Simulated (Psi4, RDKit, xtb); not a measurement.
Torsional profile of SMILES C#C/C=C\CC. Scanned: dihedral C3–C4–C5–C6; all other coordinates were relaxed at GFN2-xTB. Points at φ and −φ are mirror images. Heavy atoms are numbered in the order of the SMILES C#C/C=C\CC, hydrogens after them in the order of the atoms that carry them; the mirror image has the same energies with the sign of each dihedral reversed.

Levels: GFN1-xTB // GFN2-xTB (xtb); PBE/def2-TZVP // GFN2-xTB (Psi4); UFF // GFN2-xTB (RDKit).

Energies in eV, each method relative to its own lowest point.

```
φ / °  GFN1-xTB  PBE/def2-TZVP    UFF
-----  --------  -------------  -----
-165      0.034          0.041  0.029
-150      0.020          0.022  0.072
-135      0.007          0.005  0.088
-120      0.000          0.000  0.084
-105      0.001          0.009  0.070
-90       0.009          0.030  0.044
-75       0.020          0.060  0.024
-60       0.041          0.098  0.087
-45       0.064          0.131  0.252
-30       0.072          0.141  0.376
-15       0.068          0.136  0.434
0         0.066          0.133  0.451
15        0.068          0.136  0.434
30        0.072          0.141  0.376
45        0.064          0.131  0.252
60        0.041          0.098  0.087
75        0.020          0.060  0.024
90        0.009          0.030  0.044
105       0.001          0.009  0.070
120       0.000          0.000  0.084
135       0.007          0.005  0.088
150       0.020          0.022  0.072
165       0.034          0.041  0.029
180       0.041          0.049  0.000
```
